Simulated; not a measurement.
Reading a saddle point

A first-order saddle point of CH$_{4}$F$_{2}$OSi, singlet, PBE0-D4/def2-TZVP, with one imaginary mode of 1486i cm⁻¹:

Si1  (-1.476, 0.228, 0.714)
O2  (0.038, 0.702, -0.114)
C3  (1.164, -0.116, -0.461)
H4  (-0.191, 1.195, 1.034)
F5  (-2.602, 0.290, -0.417)
F6  (-1.258, -1.348, 0.924)
H7  (2.041, 0.524, -0.544)
H8  (0.958, -0.582, -1.425)
H9  (1.327, -0.892, 0.289)
(Å)

Basis: def2-TZVPP and def2-QZVPP; cores frozen in the correlated methods. Extrapolation: Hartree–Fock as exp(−7.88 √X), correlation as X^−2.97.

**Question.** Which contacts change along the imaginary mode, and what lies on either side? (Judge from chemistry; the calculation decides.)

**Answer.** Computed: The step is CH₄F₂OSi ([CH3][O][SiH]([F])[F]) → CH₄O ([CH3][OH]) + SiF₂ (still joined by a long Si–O bond), with the molecules in contact on both sides. Shortening one way: O2–H4; lengthening the same way: Si1–O2, Si1–H4.
```
  pair  one side (Å)  saddle (Å)  other side (Å)
 O2–H4          2.58        1.27            0.96
Si1–O2          1.61        1.79            2.08
Si1–H4          1.47        1.64            2.57
```

**Question.** Which side is lower, and how far does the saddle lie above each? (To be estimated.)

**Answer.** By the calculation: The side with Si1–O2, Si1–H4 short is lower by 50.58 kcal/mol; the saddle lies 80.70 kcal/mol above it and 30.12 kcal/mol above the other (CCSD(T) at an estimated basis limit (MP2 extrapolated from triple and quadruple zeta, plus CCSD(T) − MP2 in triple zeta); electronic energies).

T1 diagnostic: at most 0.015. The restricted Hartree–Fock reference is unstable towards an unrestricted one at one or more of these structures.

Losses and insertions of silylenes and their heavier kin drive the gas-phase chemistry of silicon and germanium vapour deposition.

Labels in which every atom is bracketed show which atoms are joined, not bond orders.

For scale, one of the runs: CCSD(T)/def2-TZVPP, 222 basis functions, launched by `dft run in.yaml --threads 4 --pin off --events-out ev --progress --plain --max-ram 9574MiB`. The run took 110 s on 4 CPU threads of an Arm Neoverse V2 (shared host), with 3.7 GiB of host memory at its peak.
